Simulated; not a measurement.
Consider the ligand exchange at a Ge–O bond: `O=C[O][GeH3]` + `CCN[SiH2]Cl` → `CC[N]([GeH3])[SiH2]Cl` + `O=CO`.

Calculated with an electronic-structure code (gas phase, PBE0-D4/def2-TZVP geometries, no zero-point term in ΔE). CCSD(T)/CBS adds triple-zeta CCSD(T) − MP2 to the extrapolated MP2 energy (def2 sets, frozen cores). This one scheme is used for every species. Functionals use def2-TZVPP. For Ge outer-core shells are correlated without core-valence functions, which leaves a few kJ/mol of doubt a bond. Scalar relativity is left out up to krypton. Each species was taken in one conformer, which may not be the lowest.

```tsv
level	ΔE (kJ/mol)
BLYP	40.8
RPA@PBE/def2-TZVPP	22.4
HF/def2-SVP	37.0
CCSD/def2-SVP	22.6
```

(1) What does CCSD(T)/CBS give? (An estimate is asked.)

Largest T1 diagnostic among the species: 0.016.

Results:

(1) Computed: +22.5 kJ/mol. The listed levels differ from it by 18.3, -0.1, 14.5, 0.1 kJ/mol.

The D4 term adds −11.4 kJ/mol with B3LYP and −6.6 kJ/mol with PBE0; it sums over pairs of atoms, weighted by their polarisabilities, and B3LYP, whose exchange is more repulsive, gets the larger term. In def2-TZVPP, CCSD(T) changes the Hartree–Fock value by −19.8 kJ/mol (the triples alone add −2.1 kJ/mol) and MP2 changes it by −22.7 kJ/mol. Leaving LDA and LC-ωPBE aside and taking each functional with its dispersion term where it has one, the values, not all of them listed here, spread over 10.3 kJ/mol, from revPBE-D4 to B2PLYP. LDA lies −7.8 kJ/mol from PBE without D4.

B3LYP here is the variant with VWN-RPA as its local correlation; programs differ in this.

CCSD(T)/CBS has its own doubt, a few kJ/mol and more with outer-core shells, so smaller differences from it don't rank the levels.

Wall times of runs on species here (5 to 16 atoms): revPBE-D4/def2-TZVPP single point (4 runs), 1.1 to 2.3 s each on 2 to 4 threads, plus one NVIDIA H100 GPU for one of the runs; PBE0-D4/def2-TZVP vibrational analysis (4 runs), 51 s to 3 min each on 2 to 4 threads, plus one NVIDIA H100 GPU for one of the runs. They ran on various AMD EPYC and Intel Xeon processors (where recorded). Some hosts and some GPUs were shared, and the program was a development build.
